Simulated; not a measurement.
Values are calculated unless marked as measured or tabulated.
No2+, 100 electrons, occupied as [Rn] 5f14. Level of theory: scalar-relativistic Kohn-Sham, Slater X-alpha with alpha = 0.667, spin-polarised, spherical densities, finite nucleus; Fermi nuclear charge, rms radius 5.9 fm (estimated from 0.836 A^(1/3) + 0.57 fm) (a radial shooting solver on a logarithmic mesh with Libxc functionals).

X-ray form factor f0, the Fourier transform of the density (f0(0) = 100):

| sin(theta)/lambda (1/angstrom) | f0 (electrons) |
|---|---|
| 0.05 | 99.064 |
| 0.1 | 96.421 |
| 0.15 | 92.493 |
| 0.2 | 87.806 |
| 0.25 | 82.841 |
| 0.3 | 77.948 |
| 0.4 | 69.103 |
| 0.5 | 61.797 |
| 0.6 | 55.819 |
| 0.8 | 46.677 |
| 1 | 40.017 |
| 1.25 | 33.761 |
| 1.5 | 28.753 |
| 2 | 20.994 |

The run behind this took 0.48 s on one thread (processor not recorded).
